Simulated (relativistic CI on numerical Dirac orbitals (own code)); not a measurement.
# Ts82+: q coefficients and field-shift factors

Calculated at this level of theory: Dirac-Coulomb-Breit CI, orbitals from a KLI potential per configuration, derivatives by finite differences, unscaled Slater integrals, QED left out (own radial code, finite nucleus).

Configuration list (outside the closed core [Ar] 3d10): 4s2.4p5, 4s2.4p4.4d, 4s.4p6, 4s2.4p4.4f, 4s.4p5.4d, 4s.4p5.4f. Double excitations out of closed p, d and f shells are left out; levels of such configurations are missing from the list, as are those of other unlisted configurations, and high levels can miss mixing partners.

With x = (α/α₀)² − 1 an excitation energy changes as ω = ω₀ + qx; K = 2q/ω₀ is the relative enhancement. Terms are leading LS components, so labels can repeat. The field-shift factor is F = δν/δ⟨r²⟩ for the transition from the lowest level.

Lowest level 4s2.4p5 2P°_3/2.

| Level | ω₀ (cm⁻¹) | q (cm⁻¹) | K | F (GHz/fm²) |
| --- | --- | --- | --- | --- |
| 4s2.4p4.4d 2D_3/2 | 2552547 | 272700 | 0.214 | 892 |
| 4s2.4p4.4d 4D_5/2 | 2611267 | 280900 | 0.215 | 895 |
| 4s2.4p4.4d 4P_1/2 | 2617092 | 281200 | 0.215 | 852 |
| 4s2.4p4.4d 2F_7/2 | 2622562 | 269400 | 0.205 | 881 |
| 4s2.4p4.4d 2D_3/2 | 2767362 | 283700 | 0.205 | 907 |
| 4s2.4p4.4d 2F_7/2 | 4223978 | 2.032e+06 | 0.962 | 1610 |
| 4s2.4p4.4d 4F_9/2 | 4235010 | 2.031e+06 | 0.959 | 1600 |
| 4s2.4p4.4d 2P_1/2 | 4323921 | 2.051e+06 | 0.949 | 1480 |
| 4s2.4p4.4d 2D_5/2 | 4447142 | 2.042e+06 | 0.918 | 1650 |
| 4s2.4p4.4d 2P_3/2 | 4545618 | 2.058e+06 | 0.906 | 1630 |
| 4s2.4p4.4d 2D_5/2 | 4598144 | 2.063e+06 | 0.897 | 1590 |
| 4s2.4p4.4f 2F°_5/2 | 7188024 | 2.054e+06 | 0.571 | 2360 |
| 4s2.4p4.4f 4D°_3/2 | 7219138 | 2.056e+06 | 0.57 | 2370 |

At this charge energies of transitions that change n are usually good to better than 1 %, and those within a shell (Δn = 0) to a few per cent.
